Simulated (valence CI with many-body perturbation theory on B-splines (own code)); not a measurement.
# Cn107+: what each term of the Hamiltonian does

Calculated by valence CI with perturbative core correlation (CI+MBPT): three valence electrons over a frozen Dirac-Fock core [He], radial functions for each j: 11 s, 11 p, 9 d, 7 f, 5 g, 2 h, 1 i, with the one-electron correlation potential Σ1 (screened to all orders), the two-electron term Σ2, the three-electron term Σ3, Breit, model QED; selected single and double excitations, second order for the rest (own B-spline code, finite nucleus).

The last digits are not significant, and no measured levels were compared; by estimate large intervals hold to a few tenths of a per cent, small ones and those within an open d or f shell to about a per cent. The start configuration was taken from a lighter ion of the sequence.

Each rung adds one term. CI alone is the Dirac-Coulomb CI over the frozen core; QED comes last and gives the full result, which names the levels. Energies are above (2s^2 2p1/2) J=1/2 on the same rung, in Ry.

Levels are named by their leading jj configuration (3d3/2^4 stands for four electrons in 3d with j = 3/2), which in mixed levels can hold well under half, so a name can repeat and another be missing. Letters in brackets count levels of one name in rising energy.

| Level | CI alone | Σ1 | Σ2 | Σ3 | Breit | QED | Full |
| --- | --- | --- | --- | --- | --- | --- | --- |
| (2s 2p1/2^2) J=1/2 | 35.2 | -0.08 | -0.05 | -0.01 | +7.95 | -5.95 | 37.1 |
| (2s^2 2p3/2) J=3/2 | 851.2 | +0.08 | -0.01 | -0.01 | -9.50 | -0.57 | 841.2 |
| (2s 2p1/2 2p3/2) J=3/2 [a] | 873.6 | 0.00 | -0.02 | -0.01 | -2.99 | -6.41 | 864.2 |
| (2s 2p1/2 2p3/2) J=5/2 | 879.7 | 0.00 | -0.03 | -0.01 | -6.53 | -6.41 | 866.7 |
| (2s 2p1/2 2p3/2) J=3/2 [b] | 888.8 | 0.00 | -0.04 | -0.02 | -4.32 | -6.42 | 878.0 |
| (2s 2p1/2 2p3/2) J=1/2 | 887.9 | 0.00 | -0.05 | -0.02 | -2.99 | -6.42 | 878.5 |
| (2p1/2^2 2p3/2) J=3/2 | 923.5 | -0.07 | -0.10 | -0.02 | +4.13 | -12.24 | 915.2 |
| (2s 2p3/2^2) J=5/2 | 1729.3 | +0.08 | -0.02 | -0.01 | -14.46 | -6.88 | 1708.1 |
| (2s 2p3/2^2) J=1/2 | 1741.3 | +0.08 | -0.03 | -0.02 | -11.24 | -6.89 | 1723.2 |
| (2s 2p3/2^2) J=3/2 | 1743.1 | +0.08 | -0.05 | -0.02 | -12.79 | -6.89 | 1723.5 |
| (2p1/2 2p3/2^2) J=3/2 | 1768.1 | 0.00 | -0.06 | -0.02 | -6.54 | -12.87 | 1748.6 |
| (2p1/2 2p3/2^2) J=5/2 | 1771.6 | 0.00 | -0.06 | -0.02 | -9.29 | -12.87 | 1749.4 |
| (2p1/2 2p3/2^2) J=1/2 | 1776.7 | 0.00 | -0.06 | -0.02 | -5.64 | -12.87 | 1758.1 |
| (2s^2 3s) J=1/2 | 2291.1 | +0.09 | -0.01 | -0.02 | -10.56 | +0.13 | 2280.7 |
| (2s^2 3p1/2) J=1/2 | 2302.0 | +0.07 | -0.01 | -0.02 | -8.68 | -1.78 | 2291.5 |
| (2s 2p1/2 3s) J=1/2 [a] | 2312.2 | +0.02 | -0.02 | -0.02 | -4.18 | -5.63 | 2302.3 |
| (2s 2p1/2 3s) J=3/2 | 2316.5 | +0.02 | -0.03 | -0.02 | -6.39 | -5.65 | 2304.4 |
| (2s 2p1/2 3s) J=1/2 [b] | 2321.5 | +0.02 | -0.02 | -0.02 | -5.26 | -5.61 | 2310.6 |
| (2s 2p1/2 3p1/2) J=1/2 [a] | 2320.6 | 0.00 | -0.02 | -0.02 | -2.30 | -7.47 | 2310.8 |

The middle columns are the shifts that each term adds.

Q: How does the ionisation energy move along the ladder, and which term matters most?

A: CI alone 53522, + Σ1 53524, + Σ2 53524, + Σ3 53523, + Breit 53356, + QED 53328 eV. The largest step is Breit, -167 eV.

The calculation behind this needed 3.2 min (wall time) on one thread of Intel Xeon Platinum 8259CL (Skylake/Cascade Lake). The host was shared with other jobs, which can slow a run.
